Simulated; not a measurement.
C₆H₁₈GaP⁺, that is Ga(PH3)Et3 with one electron fewer. Charge 1, multiplicity 2. Geometry r2SCAN-D4/def2-SVP, that of the neutral singlet; atoms count from 1.

```tsv
atom	x (Å)	y (Å)	z (Å)
Ga1	0.106	0.032	-0.536
P2	-0.407	-0.121	2.043
H3	-1.746	-0.266	2.500
H4	-0.047	0.948	2.909
H5	0.153	-1.170	2.824
C6	1.652	1.289	-0.378
C7	2.850	0.730	0.392
H8	1.310	2.239	0.073
H9	1.963	1.556	-1.407
H10	3.691	1.445	0.464
H11	2.583	0.456	1.431
H12	3.245	-0.187	-0.078
C13	-1.675	0.760	-1.073
C14	-2.004	2.135	-0.488
H15	-2.464	0.030	-0.814
H16	-1.686	0.814	-2.179
H17	-2.994	2.514	-0.803
H18	-2.011	2.123	0.618
H19	-1.259	2.893	-0.784
C20	0.472	-1.914	-0.804
C21	-0.722	-2.830	-0.527
H22	1.341	-2.213	-0.188
H23	0.806	-2.043	-1.851
H24	-0.492	-3.900	-0.684
H25	-1.083	-2.737	0.514
H26	-1.581	-2.586	-1.175
```

Q: Estimate the Mulliken populations from the PBE0/def2-TZVP orbitals of the program.

A: 
```json
{"atom": "Ga1", "charge (e)": "0.27", "spin (α − β)": "0.13"}
{"atom": "P2", "charge (e)": "-0.23", "spin (α − β)": "0.00"}
{"atom": "H3", "charge (e)": "0.16", "spin (α − β)": "0.00"}
{"atom": "H4", "charge (e)": "0.16", "spin (α − β)": "0.00"}
{"atom": "H5", "charge (e)": "0.16", "spin (α − β)": "0.00"}
{"atom": "C6", "charge (e)": "-0.22", "spin (α − β)": "0.45"}
{"atom": "C7", "charge (e)": "-0.39", "spin (α − β)": "0.01"}
{"atom": "H8", "charge (e)": "0.19", "spin (α − β)": "0.01"}
{"atom": "H9", "charge (e)": "0.19", "spin (α − β)": "0.00"}
{"atom": "H10", "charge (e)": "0.20", "spin (α − β)": "0.06"}
{"atom": "H11", "charge (e)": "0.15", "spin (α − β)": "0.01"}
{"atom": "H12", "charge (e)": "0.17", "spin (α − β)": "0.01"}
{"atom": "C13", "charge (e)": "-0.30", "spin (α − β)": "0.13"}
{"atom": "C14", "charge (e)": "-0.39", "spin (α − β)": "0.00"}
{"atom": "H15", "charge (e)": "0.17", "spin (α − β)": "0.02"}
{"atom": "H16", "charge (e)": "0.17", "spin (α − β)": "0.00"}
{"atom": "H17", "charge (e)": "0.18", "spin (α − β)": "0.01"}
{"atom": "H18", "charge (e)": "0.13", "spin (α − β)": "0.00"}
{"atom": "H19", "charge (e)": "0.14", "spin (α − β)": "0.00"}
{"atom": "C20", "charge (e)": "-0.30", "spin (α − β)": "0.12"}
{"atom": "C21", "charge (e)": "-0.39", "spin (α − β)": "0.02"}
{"atom": "H22", "charge (e)": "0.15", "spin (α − β)": "0.00"}
{"atom": "H23", "charge (e)": "0.17", "spin (α − β)": "0.00"}
{"atom": "H24", "charge (e)": "0.18", "spin (α − β)": "0.03"}
{"atom": "H25", "charge (e)": "0.13", "spin (α − β)": "0.00"}
{"atom": "H26", "charge (e)": "0.15", "spin (α − β)": "0.00"}
```
Mulliken values and Mayer orders depend strongly on the basis.

Q: Where does the spin sit?

A: Summed by element: Ga 0.13, P 0.00, H 0.14, C 0.73, of 1 unpaired in all. Largest on single atoms: C6 0.45, C13 0.13, Ga1 0.13.

Q: And the Mayer bond orders between bonded heavy atoms (over 0.3)?

A: Ga1–P2 0.44 (2.63 Å); Ga1–C6 0.69 (2.00 Å); Ga1–C13 0.91 (2.00 Å); Ga1–C20 0.91 (2.00 Å); C6–C7 1.05 (1.53 Å); C13–C14 1.01 (1.53 Å); C20–C21 1.00 (1.53 Å).
